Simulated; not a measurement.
All-electron atom: Gd III in [Xe] 4f7 5d1.

Method: scalar-relativistic Kohn-Sham, BLYP, spin-unpolarised, spherical densities, finite nucleus; Fermi nuclear charge, rms radius 5.1569 fm; computed with a radial shooting solver on a logarithmic mesh with Libxc functionals.

Energy parts (hartree):
part                       energy
total                 -11270.3902
kinetic                12100.7203
electron-nucleus      -27458.4458
Hartree                 4336.3363
exchange-correlation    -249.0010

Orbitals (lengths in bohr, moments of r in powers of bohr; r(90%) holds 90 % of the orbital's charge):
orbital  occ.  eigenvalue (hartree)  r(90%)
1s          2             -1841.692  0.0396
2s          2             -304.5223   0.144
2p          6             -271.0893   0.134
3s          2             -67.89212   0.358
3p          6             -57.53295   0.364
3d         10             -43.84593   0.344
4s          2             -14.06910   0.794
4p          6             -10.65371   0.851
4d         10              -5.92758   0.955
5s          2              -2.32864    1.92
5p          6              -1.49999    2.27
4f          7              -0.82032    1.48
6s          0              -0.55892    4.85
5d          1              -0.55721    3.69
6p          0              -0.39950    5.93

The highest occupied level is 5d at -15.162 eV. The configuration is held as typed, so some empty levels lie below it. The electron density at the nucleus is 6.585e+05 e/bohr^3 (large components only).

Run time: the run behind this took 0.2 s of wall time on one thread (processor not recorded).
